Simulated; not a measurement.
A nudged elastic band was laid between two geometries of AlCl2F + H (5 atoms, charge 0, multiplicity 2).

These are results of UKS B3LYP-D4/def2-SVP, not measurements.

```
movable images  : 5
climbing image  : yes
spring          : 5.0 eV/Å²
optimiser       : quadratic models (default)
start path      : through a guess of the saddle point
force threshold : 0.05 eV/Å
iteration limit : 60
end points      : relaxed
```

First end point:

```xyz
5
Properties=species:S:1:pos:R:3
Al 0.000 0.000 -0.226
F 0.000 0.000 1.427
Cl 1.818 0.000 -1.234
Cl -1.818 0.000 -1.234
H 0.000 0.000 4.136
```

Last end point:

```xyz
5
Properties=species:S:1:pos:R:3
Al 0.000 0.000 -0.385
F 0.000 0.000 2.646
Cl 1.826 0.000 -1.483
Cl -1.826 0.000 -1.483
H 0.000 0.000 3.574
```

Q: Which bonds break or form, and what moves?

A: Bonds broken: Al1–F2. Bonds formed: F2–H5. AlCl2F + H becomes AlCl2 + FH.

Q: What energy profile does the band end with?

A: The forces met the threshold. The highest image is number 3 of 0 to 6, 117.6 kJ/mol above the first end and 53.3 kJ/mol above the last; the last end lies 64.4 kJ/mol above the first. A vibrational analysis at the climbing image gives 3 clearly imaginary modes (1279i, 235i, 52i cm⁻¹): a point of higher order, so a lower path passes nearby.

```csv
image,path coordinate (Å),energy (kJ/mol),Al1–F2 (Å),F2–H5 (Å)
0,0.00,0.0,1.65,2.71
1,0.44,2.8,1.65,2.23
2,0.88,24.0,1.66,1.73
3,1.31,117.6,1.88,1.12
4,1.72,80.7,2.34,0.94
5,2.13,67.7,2.69,0.93
6,2.53,64.4,3.03,0.93
```

Q: What is the geometry of the highest image?

A: 
```xyz
5
Properties=species:S:1:pos:R:3
Al 0.000 0.000 0.017
F 0.000 0.000 1.898
Cl 1.840 0.000 -1.033
Cl -1.840 0.000 -1.033
H 0.000 0.000 3.021
```

Run time: 95 s on 2 threads of Arm Neoverse V2, with other jobs on the host, peak memory 0.2 GiB.
